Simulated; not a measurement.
`B[SiH2]C(B)F` + `B[O][GeH3]` → `BO[SiH2]B` + `B[CH](F)[GeH3]`  (redistribution)

Computed with an electronic-structure code on PBE0-D4/def2-TZVP structures; ΔE is electronic, products minus reactants. CCSD(T)/CBS adds triple-zeta CCSD(T) − MP2 to the extrapolated MP2 energy (def2 sets, frozen cores). DFT in def2-TZVPP. For Ge outer-core shells are correlated without core-valence functions, which leaves a few kJ/mol of doubt a bond. Scalar relativity is left out up to krypton. One conformer a species, not always the lowest. Close contacts that the SMILES don't draw, and that count in the energies: F···B 1.87 Å in `B[SiH2]C(B)F`.

CCSD(T)/CBS gives -12.3 kcal/mol.

Question: Another level gave -13.1 kcal/mol. Which?
A. CCSD/def2-TZVPP
B. PBE/def2-TZVPP
C. PBE0/def2-TZVPP
D. B2PLYP/def2-TZVPP

Answer: A. CCSD/def2-TZVPP -13.1, PBE -8.5, B2PLYP -11.9, PBE0 -10.8 kcal/mol.

Largest T1 diagnostic among the species: 0.014.

In def2-TZVPP, CCSD(T) changes the Hartree–Fock value by +8.7 kcal/mol (the triples alone add +1.9 kcal/mol) and MP2 changes it by +8.9 kcal/mol. From PBE to PBE0 (25 % exact exchange), in def2-TZVPP and without D4, ΔE moves by −2.4 kcal/mol.

CCSD(T)/CBS has its own doubt, a few kJ/mol and more with outer-core shells, so smaller differences from it don't rank the levels.

Wall times of runs on species here (8 to 12 atoms): PBE0-D4/def2-TZVPP single point (4 runs), 2.5 to 3.1 s each on 2 to 4 threads; PBE0-D4/def2-TZVP vibrational analysis (2 runs), 89 s to 2.2 min each on 2 threads. They ran on Arm Neoverse V1 or Arm Neoverse V2. The hosts were shared, and the program was a development build.
